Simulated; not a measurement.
Gas-phase electronic energies from the program, PBE0-D4/def2-TZVP geometries. CCSD(T)/CBS is the MP2 limit (def2-TZVPP, def2-QZVPP) plus CCSD(T) − MP2 in def2-TZVPP, frozen cores. DFT in def2-TZVPP. HSE06 is defined as in plane-wave codes. One conformer a species, not always the lowest.

Consider the substitution at a C–Si bond: `C=C[SiH](C)O` + `CC[NH][AlH2]` → `CC[N](C)[AlH2]` + `C=C[SiH2]O`.

`C=C[SiH](C)O`:

```xyz
13

C    -0.502    1.168   -1.867
C     0.419    0.618   -1.080
Si    0.054   -0.783    0.090
C     0.749   -0.386    1.776
O    -1.571   -1.080    0.140
H    -0.279    1.992   -2.539
H    -1.526    0.805   -1.878
H     1.432    1.020   -1.122
H     0.651   -2.047   -0.414
H     1.831   -0.241    1.718
H     0.556   -1.200    2.479
H     0.313    0.531    2.181
H    -2.128   -0.398    0.517
```

`CC[NH][AlH2]`:

```xyz
12

C     1.320   -0.172   -1.091
C     0.741   -0.151    0.313
N    -0.679   -0.439    0.349
Al   -2.001    0.607    0.882
H     2.392    0.041   -1.077
H     0.827    0.570   -1.723
H     1.181   -1.153   -1.555
H     1.295   -0.860    0.943
H     0.901    0.836    0.758
H    -0.882   -1.362   -0.009
H    -3.474    0.032    0.795
H    -1.621    2.051    1.414
```

`CC[N](C)[AlH2]`:

Cartesian coordinates in Å:
```
C 0.880 -1.735 -0.056
C -0.157 -0.793 -0.624
N -0.226 0.489 0.040
C -1.239 1.331 -0.558
Al 0.732 1.097 1.410
H 0.871 -2.677 -0.608
H 0.686 -1.959 0.996
H 1.886 -1.315 -0.126
H -1.146 -1.277 -0.582
H 0.047 -0.636 -1.696
H -1.288 2.298 -0.053
H -1.033 1.516 -1.621
H -2.234 0.868 -0.496
H 0.369 2.569 1.870
H 1.853 0.225 2.105
```

`C=C[SiH2]O`:

Z-matrix (Å, degrees):
```
Si
C 1 1.857
O 1 1.649 2 111.4
H 1 1.491 2 108.7 3 122.7
H 1 1.484 2 111.0 3 -117.5
C 2 1.330 1 122.9 3 6.6
H 2 1.090 1 118.9 3 -173.1
H 3 0.958 1 117.3 2 72.7
H 6 1.087 2 121.4 1 0.7
H 6 1.086 2 122.4 1 -179.7
```

Is it downhill or uphill in electronic energy at CCSD(T)/CBS, and by how much? (Estimate.)

The program gave: Uphill: ΔE = +83.0 kJ/mol.

What do these levels give: HSE06-D4, BHLYP-D4, CAM-B3LYP-D4, r2SCAN, r2SCANh, r2SCAN0, CAM-B3LYP, MP2/def2-SVP, CCSD/def2-TZVPP, HF/def2-QZVPP, SCS-MP2/def2-QZVPP, MP2/CBS(def2)? (Estimate.)

The program gave: HSE06-D4 81.9, BHLYP-D4 82.1, CAM-B3LYP-D4 81.5, r2SCAN 84.8, r2SCANh 85.2, r2SCAN0 85.4, CAM-B3LYP 83.2, MP2/def2-SVP 71.2, CCSD/def2-TZVPP 81.6, HF/def2-QZVPP 84.9, SCS-MP2/def2-QZVPP 81.6, MP2/CBS(def2) 85.2 kJ/mol.

What do rigid-rotor, harmonic-oscillator terms from PBE0-D4/def2-TZVP frequencies (298.15 K, 1 bar) make of the CCSD(T)/CBS value? (Estimate.)

The program gave: ΔZPE = -1.2 kJ/mol, ΔH = +80.2 kJ/mol, ΔS = -14 J/(mol·K), ΔG = +84.3 kJ/mol.

Largest T1 diagnostic among the species: 0.012.

At CCSD(T), def2-SVP lies −16.8 kJ/mol from the extrapolated value and def2-TZVPP −2.6 kJ/mol. Leaving LDA and LC-ωPBE aside and taking each functional with its dispersion term where it has one, the values, not all of them listed here, spread over 7.4 kJ/mol, from revPBE-D4 to r2SCAN0-D4. LDA lies −9.6 kJ/mol from PBE without D4. The D4 term adds −3.4 kJ/mol with B3LYP and −1.7 kJ/mol with PBE0; it sums over pairs of atoms, weighted by their polarisabilities, and B3LYP, whose exchange is more repulsive, gets the larger term.

B3LYP here is the variant with VWN-RPA as its local correlation; programs differ in this.

Wall times of runs on species here (10 to 15 atoms): revPBE-D4/def2-TZVPP single point (4 runs), 2.2 to 4.1 s each; PBE0-D4/def2-TZVPP single point (4 runs), 2.8 to 5.5 s each; HSE06-D4/def2-TZVPP single point (3 runs), 3.1 to 6 s each; B3LYP-D4/def2-TZVPP single point (4 runs), 4.6 to 8.5 s each; MP2/def2-QZVPP single point (4 runs), 25 to 47 s each; CCSD(T)/def2-TZVPP single point (4 runs), 2.8 to 10 min each. They ran on 2 to 4 threads of Arm Neoverse V1 (where recorded). Some hosts were shared, and the program was a development build.
